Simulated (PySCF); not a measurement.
C$_{3}$H$_{7}$O, doublet, geometry from GFN2-xTB.

Here is a job for PySCF.
```python
from pyscf import gto, scf, dft

mol = gto.Mole()
mol.atom = '''
    C    -1.153561   -0.849731    0.007850
    C    -0.057857    0.220170   -0.206277
    C     1.362176   -0.391880   -0.209078
    O    -0.194521    1.310222    0.509493
    H    -1.025584   -1.277119    0.999685
    H    -1.076431   -1.637088   -0.736138
    H    -2.138075   -0.392715   -0.042456
    H    -0.211267    0.560326   -1.267458
    H     1.558059   -0.806909    0.776901
    H     1.443173   -1.178534   -0.953400
    H     2.101742    0.378909   -0.408049
'''
mol.basis = '6-31g'
mol.charge = 0
mol.spin = 1
mol.verbose = 5
mol.build()

mf = dft.UKS(mol)
mf.xc = 'pbe'
mf = mf.density_fit(auxbasis='def2-universal-jkfit')
mf.kernel()
mf.analyze()
```

Problem. Estimate the total energy that DF-PBE/6-31G run with PySCF returns for this input.

Solution. -193.382811 Ha

Problem. What is the computed dipole moment (DF-PBE/6-31G)?

Solution. 2.28 D

Problem. What <S^2> does DF-PBE/6-31G give?

Solution. 0.752

These values belong to the state on which the SCF converged, which isn't shown to be the lowest.
